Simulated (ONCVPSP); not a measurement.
# Pseudopotential generation for Be (Z = 4): ONCV, BLYP, scalar-relativistic.

ONCVPSP 4.0.1 was run on this input:

```
# ATOM AND REFERENCE CONFIGURATION
# atsym  z   nc   nv     iexc    psfile
  Be 4.00    1    2  -106131      upf
#
#   n    l    f
    1    0    2.00
    2    0    1.75
    2    1    0.25
#
# PSEUDOPOTENTIAL AND OPTIMIZATION
# lmax
    1
#
#   l,   rc,      ep,       ncon, nbas, qcut
    0    2.05    0.00    4    8    3.20
    1    4.00    0.00    3    7    2.70
#
# LOCAL POTENTIAL
# lloc, lpopt,  rc(5),   dvloc0
    4    5    1.50    2.00
#
# VANDERBILT-KLEINMAN-BYLANDER PROJECTORs
# l, nproj, debl
    0    2    3.30
    1    2    1.80
#
# MODEL CORE CHARGE
# icmod, fcfact, rcfact
    1    0.70    0.00
#
# LOG DERIVATIVE ANALYSIS
# epsh1, epsh2, depsh
   -2.00    5.00    0.02
#
# OUTPUT GRID
# rlmax, drl
    6.00    0.01
#
# TEST CONFIGURATIONS
# ncnf
    4
# nvcnf
#   n    l    f
    2
    2    0    2.00
    2    1    0.00
#
    2
    2    0    1.00
    2    1    0.00
#
    2
    2    0    1.50
    2    1    0.00
#
    2
    2    0    0.00
    2    1    2.00
#
```

Command:

```bash
oncvpsp.x < Be.dat > Be.out
```

Output (shortened: citation, most of the input echo, consistency checks and plot data are left out):

```
ONCVPSP  (Optimized Norm-Conservinng Vanderbilt PSeudopotential)
scalar-relativistic version 4.0.1

#   n    l    f        energy (Ha)
    1    0    2.00    -3.9304651E+00
    2    0    1.75    -2.0668338E-01
    2    1    0.25    -7.6026125E-02

Reference configufation results
  iterations    30
  all-electron total energy (Ha)   -1.46318620D+01

Begin loop to  construct optimized pseudo wave functions
and semi-local pseudopoentials for all angular momenta

   Wellstate for l =  0  n =  4
     eigenvalue =   3.0933
     asymptotic potential =   3.5933
     half-point radius =  3.2024

Calculating optimized projector #   1

 for l=   0

    Fraction of norm inside rc  0.364541
    Optimizing pswf for qcut=   3.20 a_B^-1,  ecut=   5.12 Ha
    Residual kinetic energy error=  6.56D-04 Ha

    Energy error per electron        Cutoff
         Ha          eV             Ha
         0.01000     0.27211        1.14
         0.00100     0.02721        4.74
         0.00010     0.00272       22.08
         0.00001     0.00027       40.47

Calculating optimized projector #   2

 for l=   0

    Fraction of norm inside rc  0.210667
    Optimizing pswf for qcut=   3.20 a_B^-1,  ecut=   5.12 Ha
    Residual kinetic energy error=  1.02D-01 Ha

    Energy error per electron        Cutoff
         Ha          eV             Ha
         0.01000     0.27211       13.27
         0.00100     0.02721       47.92
         0.00010     0.00272       56.78
         0.00001     0.00027       70.87

   Wellstate for l =  1  n =  6
     eigenvalue =   1.7240
     asymptotic potential =   2.2240
     half-point radius =  7.4110

Calculating optimized projector #   1

 for l=   1

    Fraction of norm inside rc  0.736000
    Optimizing pswf for qcut=   2.70 a_B^-1,  ecut=   3.65 Ha
    Residual kinetic energy error=  1.38D-05 Ha

    Energy error per electron        Cutoff
         Ha          eV             Ha
         0.01000     0.27211        1.72
         0.00100     0.02721        2.46
         0.00010     0.00272        3.19
         0.00001     0.00027        4.44

Calculating optimized projector #   2

 for l=   1

    Fraction of norm inside rc  0.249190
    Optimizing pswf for qcut=   2.70 a_B^-1,  ecut=   3.65 Ha
    Residual kinetic energy error=  1.19D-02 Ha

    Energy error per electron        Cutoff
         Ha          eV             Ha
         0.01000     0.27211        4.06
         0.00100     0.02721       12.89
         0.00010     0.00272       22.86
         0.00001     0.00027       52.25

Construct Vanderbilt / Kleinmman-Bylander projectors

B matrix Hermiticity error, ll=   0
   1   2   -5.5010E-05

  Orthonormal projector coefficients  3.4900E+00  8.6184E-01

B matrix Hermiticity error, ll=   1
   1   2   -3.9476E-06

  Orthonormal projector coefficients -8.0188E-01 -3.7566E-01

Model core correction analysis
  based on d2Exc/dn_idn_j

d2excae - all-electron derivatives

   -4.262515D-02   -3.314443D-02
   -3.272523D-02   -2.684346D-02

d2excps - pseudofunction derivatives with no core correction

   -4.571900D-02   -3.586550D-02
   -3.544553D-02   -3.048173D-02

rms 2nd derivative error    3.066478E-03

Polynomial model core charge

d2excps - pseudofunction derivatives with core correction

   -4.203583D-02   -3.453970D-02
   -3.411670D-02   -2.962275D-02

rms 2nd derivative error    1.728780E-03

Pseudoatom total energy   -0.975465

Diagnostic tests using Vanderbilt-Kleinman-Bylander pseudopotentials
  1 or more projectors used as specified by nproj input data

   l    rcore       rmatch      e in        delta e   norm test  slope test

   0   2.0558137   2.1182327  -0.2066834  -0.0000007   1.0000055   1.0000244
   0   2.0558137   2.1182327   3.0933166   0.0000446   1.0000826   1.0000826

   1   4.0175159   4.1394964  -0.0760261  -0.0000062   1.0000959   1.0000198
   1   4.0175159   4.1394964   1.7239739   0.0003737   0.9998665   0.9998665

 Testing for bound ghosts
   n   l    E NL Schr. Eq   E Basis Diag.   E Cutoff

   1   0       -0.206684       -0.199340     61.68

   2   1       -0.076032       -0.075740     13.76

 Testing for highly-localized positive-energy ghosts
       l    <radius>/rc     E Basis Diag.   E Cutoff

Test configuration 0

   n   l     f        eae           eps        diff
   1   0  2.0000   -3.93046512
   2   0  1.7500   -0.20668338   -0.20668404   -6.65D-07
   2   1  0.2500   -0.07602612   -0.07603232   -6.20D-06

    Total energies and differences
      AE_ref= -1.46318620D+01  AE_tst= -1.46318620D+01  dif=  0.00D+00
      PS_ref= -9.75464533D-01  PS_tst= -9.75464533D-01  dif=  1.11D-16
      PSP excitation error= -1.11D-16

Test configuration 1

   n   l     f        eae           eps        diff
   1   0  2.0000   -3.91690990
   2   0  2.0000   -0.20095006   -0.19988553    1.06D-03

    Total energies and differences
      AE_ref= -1.46318620D+01  AE_tst= -1.46644557D+01  dif= -3.26D-02
      PS_ref= -9.75464533D-01  PS_tst= -1.00797476D+00  dif= -3.25D-02
      PSP excitation error= -8.35D-05

Test configuration 2

   n   l     f        eae           eps        diff
   1   0  2.0000   -4.34277879
   2   0  1.0000   -0.50121243   -0.49943819    1.77D-03

    Total energies and differences
      AE_ref= -1.46318620D+01  AE_tst= -1.43175919D+01  dif=  3.14D-01
      PS_ref= -9.75464533D-01  PS_tst= -6.62548449D-01  dif=  3.13D-01
      PSP excitation error=  1.35D-03

Test configuration 3

   n   l     f        eae           eps        diff
   1   0  2.0000   -4.11486491
   2   0  1.5000   -0.34475265   -0.34330190    1.45D-03

    Total energies and differences
      AE_ref= -1.46318620D+01  AE_tst= -1.45286536D+01  dif=  1.03D-01
      PS_ref= -9.75464533D-01  PS_tst= -8.72802906D-01  dif=  1.03D-01
      PSP excitation error=  5.47D-04

Test configuration 4

   n   l     f        eae           eps        diff
   1   0  2.0000   -4.00710707
   2   1  2.0000   -0.10296620   -0.10724222   -4.28D-03

    Total energies and differences
      AE_ref= -1.46318620D+01  AE_tst= -1.44005010D+01  dif=  2.31D-01
      PS_ref= -9.75464533D-01  PS_tst= -7.40250171D-01  dif=  2.35D-01
      PSP excitation error= -3.85D-03
```

The run took about 3.2 s on one core of a shared server CPU.
